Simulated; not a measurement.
Isolated molecules relaxed with PBE0-D4/def2-TZVP; ΔE leaves out vibrations. CCSD(T)/CBS is the MP2 limit (def2-TZVPP, def2-QZVPP) plus CCSD(T) − MP2 in def2-TZVPP, frozen cores. This one scheme is used for every species. Functionals use def2-TZVPP. B3LYP here is the variant with VWN-RPA as its local correlation; programs differ in this. For Ga outer-core shells are correlated without core-valence functions, which leaves a few kJ/mol of doubt a bond. Scalar relativity is left out up to krypton. Each species was taken in one conformer, which may not be the lowest.

Consider the substitution at a C–Ga bond: `[OH][Ga]([F])[CH2][SiH3]` + H–F → `FC[SiH3]` + `[OH][GaH][F]`.

`[OH][Ga]([F])[CH2][SiH3]`:

```xyz
11

O    -1.862   -1.687    1.112
Ga   -0.559   -1.466   -0.073
F     0.196   -2.998   -0.458
C     0.082    0.164   -0.919
Si    0.940    1.339    0.259
H    -2.292   -0.873    1.384
H    -0.776    0.675   -1.366
H     0.761   -0.130   -1.723
H    -0.011    1.758    1.325
H     2.096    0.665    0.907
H     1.426    2.554   -0.447
```

H–F:

```xyz
2

F     0.147    0.343    0.268
H    -0.147   -0.343   -0.268
```

`FC[SiH3]`:

Z-matrix (Å, degrees):
```
C
Si 1 1.895
F 1 1.391 2 110.4
H 1 1.095 2 111.2 3 120.0
H 1 1.095 2 111.2 3 -120.0
H 2 1.484 1 110.0 3 60.5
H 2 1.484 1 110.0 3 -60.5
H 2 1.488 1 107.8 3 180.0
```

`[OH][GaH][F]`:

Z-matrix (Å, degrees):
```
Ga
O 1 1.771
F 1 1.746 2 111.1
H 1 1.545 2 128.8 3 180.0
H 2 0.959 1 114.5 3 -180.0
```

Is it downhill or uphill in electronic energy at CCSD(T)/CBS, and by how much? (Best estimate.)

The calculation gave: Uphill: ΔE = +31.3 kcal/mol.

What do these levels give: PBE-D4, r2SCAN-D4, B3LYP-D4, ωB97X-V, B2PLYP, B3LYP, MP2/def2-TZVPP, CCSD(T)/def2-TZVPP, HF/def2-QZVPP, MP2/def2-QZVPP, SCS-MP2/def2-QZVPP, MP2/CBS(def2)? (An estimate is asked.)

The program gave: PBE-D4 26.6, r2SCAN-D4 26.9, B3LYP-D4 25.7, ωB97X-V 25.5, B2PLYP 26.5, B3LYP 23.2, MP2/def2-TZVPP 33.3, CCSD(T)/def2-TZVPP 29.9, HF/def2-QZVPP 21.9, MP2/def2-QZVPP 34.0, SCS-MP2/def2-QZVPP 30.5, MP2/CBS(def2) 34.7 kcal/mol.

Largest T1 diagnostic among the species: 0.015.

The D4 term adds +2.5 kcal/mol with B3LYP and +1.4 kcal/mol with PBE0; it sums over pairs of atoms, weighted by their polarisabilities, and B3LYP, whose exchange is more repulsive, gets the larger term. From PBE to PBE0 (25 % exact exchange), in def2-TZVPP and without D4, ΔE moves by +1.7 kcal/mol. In def2-TZVPP, CCSD(T) changes the Hartree–Fock value by +7.7 kcal/mol (the triples alone add +0.8 kcal/mol) and MP2 changes it by +11.1 kcal/mol.

Wall times of runs on species here (2 to 11 atoms): CCSD(T)/def2-QZVPP single point, 0.75 s on 2 threads; PBE0-D4/def2-TZVPP single point (4 runs), 0.15 to 3.9 s each on 2 to 4 threads; r2SCAN-D4/def2-TZVPP single point (4 runs), 0.5 to 6 s each on 2 to 4 threads; wB97X-V/def2-TZVPP single point (4 runs), 0.4 to 10 s each on 2 to 4 threads; PBE0-D4/def2-TZVP relaxation (4 runs), 0.76 to 94 s each on 2 to 4 threads; PBE0-D4/def2-TZVP vibrational analysis (3 runs), 1.2 to 55 s each on 2 threads. The processor was Arm Neoverse V2 (where recorded). Some hosts were shared with other jobs. The program was a development build.
